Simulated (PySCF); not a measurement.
# Correlation energy of Cm²⁺ (curium, charge +2)

[Rn] 5f7 7p1, high-spin 9P determinant (an excited configuration). Computed with PySCF 2.14 in cc-pVDZ-X2C (9s8p6d4f1g, 100 functions), with scalar relativity by spin-free X2C-1e. Frozen: [Xe] 4f14 5d10; 16 electrons correlated.

```csv
level,correlation energy (mhartree)
CCSD,-412.98
(T),-10.31
CCSD(T),-423.29
```

Diagnostics: T1 = 0.0094, D1 = 0.0409, largest double amplitude 0.042.

Task: Is a single reference adequate?

Result: Yes, within this model without spin-orbit coupling: T1 lies below 0.03 and no double amplitude reaches 0.07.
